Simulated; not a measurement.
Born–Oppenheimer molecular dynamics of F4H3HfN (9 atoms, charge 0, multiplicity 1). It starts at the highest image of a converged band. Of that band: Neighbouring images differ by up to 1.5 eV, so the band resolves the path poorly. A vibrational analysis at the climbing image gives one clearly imaginary mode, 279i cm⁻¹: a first-order saddle point.

The calculation used an electronic-structure code, RHF/def2-SVP.

| Quantity | Value |
| --- | --- |
| ensemble | NVE (velocity Verlet) |
| time step | 0.5 fs |
| steps asked | 200 |
| starting velocities drawn for | 300 K |
| seed | 8276 |

First frame:

```xyz
9
Properties=species:S:1:pos:R:3
Hf -0.483 0.766 -0.313
F -1.281 -1.197 0.601
F -1.485 0.317 -1.883
F -1.333 1.667 1.150
F 0.643 2.160 -0.988
H -0.292 -1.363 0.622
N 1.018 -0.687 0.250
H 1.647 -0.506 1.018
H 1.565 -1.157 -0.456
```

What does the run give?

The run went to its last step.

```yaml
steps_done: 200
time_covered: 100 fs
mean_temperature_over_the_second_half: 1153 K
spread_of_the_potential_energy_over_the_second_half: 20.5 meV per atom
mean_potential_energy_of_the_second_half_above_the_start: -85.7 meV per atom
```

The conserved energy stayed within 0.24 meV per atom of its start (net change -0.046 meV per atom), so the integration is sound. The kinetic energy rose, since the run started high on the potential surface and went downhill. A run of 0.1 ps of so small a system gives no equilibrium averages. The orbitals stay closed-shell, which can raise the energy where a bond breaks towards radicals; this wasn't checked here.

What happens to the structure?

Between its relaxed ends the band would form Hf1–H6, F2–H6 and break H6–N7. These pairs go: Hf1–H6 2.33 → 3.22 Å, F2–H6 1.00 → 3.66 Å, H6–N7 1.52 → 1.04 Å. In the last frame they stand as before the step (other bonds may differ from the relaxed reactants and products). It ends as one piece, F4H3HfN. Pairs count as bonded within 1.25 times the sum of covalent radii (0.12 Å more for H–H). The details hang on the random start.

How do temperature and energy run in time?


```tsv
time (fs)	T (K)	potential energy less start (eV)	conserved less start (meV/atom)
0.0	300	0.000	0.00
8.0	227	0.067	0.11
16.0	605	-0.276	0.02
24.0	1244	-0.852	0.15
32.0	1617	-1.191	0.07
40.0	1179	-0.796	-0.10
48.0	1181	-0.798	-0.06
56.0	1230	-0.841	0.05
64.0	882	-0.525	0.14
72.0	879	-0.523	0.09
80.0	1330	-0.932	-0.01
88.0	1526	-1.110	-0.07
96.0	980	-0.616	-0.03
```

The run took 6 min on 2 threads of AMD EPYC 7R43 64-Core Processor (Zen 3), with other jobs on the host, peak memory 0.27 GiB.
